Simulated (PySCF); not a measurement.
PySCF input (M06-2X/def2-TZVPD):

```python
from pyscf import gto, scf, dft

mol = gto.M(
    atom='''
    Bi   -0.00000000   -0.00000000   -1.31947480
    Bi    0.00000000    0.00000000    1.31947480
    ''',
    basis='def2-tzvpd',
    ecp='def2-tzvp',
    charge=-1,
    spin=1,
    symmetry='D2h',
    verbose=4,
)

mf = dft.UKS(mol, xc='m062x').density_fit(auxbasis='def2-universal-jkfit')
mf.grids.level = 4
mf.conv_tol = 1e-9
mf.max_cycle = 100
mf.max_memory = 1500
mf.kernel()
if not mf.converged:
    mf = mf.newton()
    mf.kernel(mf.make_rdm1())
mf.analyze()
```

Output:

```
PySCF version 2.14.0

[INPUT] verbose = 4
[INPUT] num. atoms = 2
[INPUT] num. electrons = 47
[INPUT] charge = -1
[INPUT] spin (= nelec alpha-beta = 2S) = 1
[INPUT] symmetry D2h subgroup None
[INPUT] Mole.unit = angstrom
[INPUT] Symbol           X                Y                Z      unit          X                Y                Z       unit  Magmom
[INPUT]  1 Bi     0.000000000000   0.000000000000  -1.319474800000 AA    0.000000000000   0.000000000000  -2.493446000265 Bohr   0.0
[INPUT]  2 Bi     0.000000000000   0.000000000000   1.319474800000 AA    0.000000000000   0.000000000000   2.493446000265 Bohr   0.0

nuclear repulsion = 106.078094320816
point group symmetry = Dooh, use subgroup D2h
symmetry origin: [0. 0. 0.]
symmetry axis x: [1. 0. 0.]
symmetry axis y: [0. 1. 0.]
symmetry axis z: [0. 0. 1.]
num. orbitals of irrep Ag = 24
num. orbitals of irrep B1g = 6
num. orbitals of irrep B2g = 13
num. orbitals of irrep B3g = 13
num. orbitals of irrep Au = 6
num. orbitals of irrep B1u = 24
num. orbitals of irrep B2u = 13
num. orbitals of irrep B3u = 13
number of shells = 36
number of NR pGTOs = 194
number of NR cGTOs = 112
basis = def2-tzvpd
ecp = def2-tzvp

******** <class 'pyscf.df.df_jk.DFSymAdaptedUKS'> ********
method = DFSymAdaptedUKS
initial guess = minao
damping factor = 0
level_shift factor = 0
DIIS = <class 'pyscf.scf.diis.CDIIS'>
diis_start_cycle = 1
diis_space = 8
diis_damp = 0
SCF conv_tol = 1e-09
SCF conv_tol_grad = None
SCF max_cycles = 100
direct_scf = False
number electrons alpha = 24  beta = 23
XC library pyscf.dft.libxc version 7.1.2
    S. Lehtola, C. Steigemann, M. J. T. Oliveira, and M. A. L. Marques,  SoftwareX 7, 1–5 (2018)
XC functionals = m062x
    Y. Zhao and D. G. Truhlar,  Theor. Chem. Acc. 120, 215 (2008)
    Y. Zhao and D. G. Truhlar,  Theor. Chem. Acc. 120, 215 (2008)
radial grids:
    Treutler-Ahlrichs [JCP 102, 346 (1995); DOI:10.1063/1.469408] (M4) radial grids

becke partition: Becke, JCP 88, 2547 (1988); DOI:10.1063/1.454033
pruning grids: <function nwchem_prune>
grids dens level: 4
symmetrized grids: D2h
atomic radii adjust function: <function treutler_atomic_radii_adjust>
[...]
beta  HOMO (B3u) = -0.033555889605513  LUMO (B3g) = 0.111901503779993
  HOMO = -0.0175530124319  LUMO = 0.102103912192  gap/eV = 3.25603
Extra cycle  E= -429.070872879553  delta_E= -5.34e-12  |g|= 1.23e-06  |ddm|= 6.27e-06
converged SCF energy = -429.070872879553  <S^2> = 0.77382135  2S+1 = 2.0236811
**** SCF Summaries ****
Total Energy =                        -429.070872879553235
Nuclear Repulsion Energy =             106.078094320816120
One-electron Energy =                 -967.532688939102400
Two-electron Energy =                  432.383721738733016
Two-electron Coulomb Energy =          466.591592950244035
DFT Exchange-Correlation Energy =      -34.207871211511005
HOMO-LUMO gap [eV] =                     3.256030765912306
Wave-function symmetry = B2g
alpha occupancy for each irrep:     Ag  B1g  B2g  B3g   Au  B1u  B2u  B3u
                                     6    1    3    2    1    5    3    3
beta  occupancy for each irrep:     Ag  B1g  B2g  B3g   Au  B1u  B2u  B3u
                                     6    1    2    2    1    5    3    3
**** MO energy ****
alpha MO #1 (Ag #1), energy= -5.9785286917743 occ= 1
alpha MO #2 (B1u #1), energy= -5.97848360058025 occ= 1
alpha MO #3 (B2u #1), energy= -3.67613875566338 occ= 1
alpha MO #4 (B3g #1), energy= -3.67599515696101 occ= 1
alpha MO #5 (Ag #2), energy= -3.67154562907121 occ= 1
alpha MO #6 (B1u #2), energy= -3.67003254878749 occ= 1
alpha MO #7 (B3u #1), energy= -3.66990971496994 occ= 1
alpha MO #8 (B2g #1), energy= -3.66976351213574 occ= 1
alpha MO #9 (Ag #3), energy= -0.978296184580217 occ= 1
alpha MO #10 (B2u #2), energy= -0.966605040250417 occ= 1
alpha MO #11 (B3u #2), energy= -0.962227615508492 occ= 1
alpha MO #12 (B1g #1), energy= -0.960464490562988 occ= 1
alpha MO #13 (Ag #4), energy= -0.959729787854656 occ= 1
alpha MO #14 (Au #1), energy= -0.958520203877562 occ= 1
alpha MO #15 (B1u #3), energy= -0.958458100775566 occ= 1
alpha MO #16 (B3g #2), energy= -0.952933860395962 occ= 1
alpha MO #17 (B2g #2), energy= -0.948453303967761 occ= 1
alpha MO #18 (B1u #4), energy= -0.943864407452869 occ= 1
alpha MO #19 (Ag #5), energy= -0.51908317126223 occ= 1
alpha MO #20 (B1u #5), energy= -0.402415957997913 occ= 1
alpha MO #21 (B3u #3), energy= -0.0977442325987434 occ= 1
alpha MO #22 (Ag #6), energy= -0.0974938885671559 occ= 1
alpha MO #23 (B2u #3), energy= -0.0644275329528794 occ= 1
alpha MO #24 (B2g #3), energy= -0.0175530124319319 occ= 1
alpha MO #25 (B3g #3), energy= 0.102103912192164 occ= 0
alpha MO #26 (B1u #6), energy= 0.134758086692574 occ= 0
alpha MO #27 (Ag #7), energy= 0.164131784645127 occ= 0
alpha MO #28 (Ag #8), energy= 0.219697973064295 occ= 0
alpha MO #29 (B1g #2), energy= 0.220224157481724 occ= 0
alpha MO #30 (B1u #7), energy= 0.224471539152384 occ= 0
alpha MO #31 (Ag #9), energy= 0.231128842795262 occ= 0
alpha MO #32 (B2u #4), energy= 0.24480686930268 occ= 0
alpha MO #33 (B3u #4), energy= 0.247459335733301 occ= 0
alpha MO #34 (B3g #4), energy= 0.257558806905638 occ= 0
alpha MO #35 (B2g #4), energy= 0.257662778003331 occ= 0
alpha MO #36 (B1u #8), energy= 0.265700220424034 occ= 0
alpha MO #37 (Au #2), energy= 0.269222449361693 occ= 0
alpha MO #38 (B1u #9), energy= 0.269413815061851 occ= 0
alpha MO #39 (B2u #5), energy= 0.299048784846577 occ= 0
alpha MO #40 (B3u #5), energy= 0.300730890068834 occ= 0
alpha MO #41 (Ag #10), energy= 0.389168091501462 occ= 0
alpha MO #42 (B3g #5), energy= 0.405163996857227 occ= 0
alpha MO #43 (B2g #5), energy= 0.410852324958619 occ= 0
alpha MO #44 (B1u #10), energy= 0.428139750343727 occ= 0
alpha MO #45 (B2u #6), energy= 0.499882687243741 occ= 0
alpha MO #46 (B1g #3), energy= 0.499902042803653 occ= 0
alpha MO #47 (B3u #6), energy= 0.501202051821171 occ= 0
alpha MO #48 (Ag #11), energy= 0.502898903845994 occ= 0
alpha MO #49 (Ag #12), energy= 0.544511474536029 occ= 0
alpha MO #50 (Au #3), energy= 0.565843350100029 occ= 0
alpha MO #51 (B1u #11), energy= 0.570736785300803 occ= 0
alpha MO #52 (B3g #6), energy= 0.61272324194735 occ= 0
alpha MO #53 (B2g #6), energy= 0.612986824647142 occ= 0
alpha MO #54 (B1u #12), energy= 0.638836305980874 occ= 0
alpha MO #55 (Ag #13), energy= 0.653239653439145 occ= 0
alpha MO #56 (B1u #13), energy= 0.827322736275027 occ= 0
alpha MO #57 (B1g #4), energy= 0.836636446738887 occ= 0
alpha MO #58 (Ag #14), energy= 0.843956321616543 occ= 0
alpha MO #59 (B3u #7), energy= 0.851502775535044 occ= 0
alpha MO #60 (B2u #7), energy= 0.853325798264137 occ= 0
alpha MO #61 (B2u #8), energy= 0.892536682926089 occ= 0
alpha MO #62 (B3u #8), energy= 0.893290568734545 occ= 0
alpha MO #63 (Ag #15), energy= 0.903085236127602 occ= 0
alpha MO #64 (B3g #7), energy= 0.92542353628402 occ= 0
alpha MO #65 (B2g #7), energy= 0.926146784058664 occ= 0
alpha MO #66 (Au #4), energy= 1.01402614118288 occ= 0
alpha MO #67 (B1u #14), energy= 1.01880328119252 occ= 0
alpha MO #68 (B2u #9), energy= 1.0783740082172 occ= 0
alpha MO #69 (B3u #9), energy= 1.08092949980614 occ= 0
alpha MO #70 (B3g #8), energy= 1.12237781636498 occ= 0
alpha MO #71 (B2g #8), energy= 1.12671023943587 occ= 0
alpha MO #72 (B1u #15), energy= 1.19951875285314 occ= 0
alpha MO #73 (B3g #9), energy= 1.28424374665009 occ= 0
alpha MO #74 (B2g #9), energy= 1.29275052241986 occ= 0
alpha MO #75 (Ag #16), energy= 1.31204820127186 occ= 0
alpha MO #76 (B1u #16), energy= 1.37965336969372 occ= 0
alpha MO #77 (Ag #17), energy= 1.47255240548006 occ= 0
alpha MO #78 (B1g #5), energy= 1.47668150335339 occ= 0
alpha MO #79 (Ag #18), energy= 1.47964655129338 occ= 0
alpha MO #80 (B2u #10), energy= 1.48150726563904 occ= 0
alpha MO #81 (B3u #10), energy= 1.49371428476785 occ= 0
alpha MO #82 (B1u #17), energy= 1.50559484597178 occ= 0
alpha MO #83 (Au #5), energy= 1.50882627304984 occ= 0
alpha MO #84 (B3g #10), energy= 1.52705328678658 occ= 0
alpha MO #85 (B2g #10), energy= 1.53901166641784 occ= 0
alpha MO #86 (B1u #18), energy= 1.80390488636289 occ= 0
alpha MO #87 (Ag #19), energy= 2.2878996048126 occ= 0
alpha MO #88 (B1g #6), energy= 2.28922154285507 occ= 0
alpha MO #89 (B2u #11), energy= 2.31385016321982 occ= 0
alpha MO #90 (B3u #11), energy= 2.3141679482221 occ= 0
alpha MO #91 (B3g #11), energy= 2.3424251225891 occ= 0
alpha MO #92 (B2g #11), energy= 2.3425712613056 occ= 0
alpha MO #93 (B2u #12), energy= 2.37065156248529 occ= 0
alpha MO #94 (B3u #12), energy= 2.38256207093583 occ= 0
alpha MO #95 (B1u #19), energy= 2.42392749597292 occ= 0
alpha MO #96 (Au #6), energy= 2.42480431401866 occ= 0
alpha MO #97 (B3g #12), energy= 2.58013437234342 occ= 0
alpha MO #98 (B2g #12), energy= 2.59832600112013 occ= 0
alpha MO #99 (Ag #20), energy= 2.63096094461211 occ= 0
alpha MO #100 (B1u #20), energy= 2.72580848372658 occ= 0
alpha MO #101 (Ag #21), energy= 3.3871780424126 occ= 0
alpha MO #102 (B1u #21), energy= 3.56674467204827 occ= 0
[...]
```
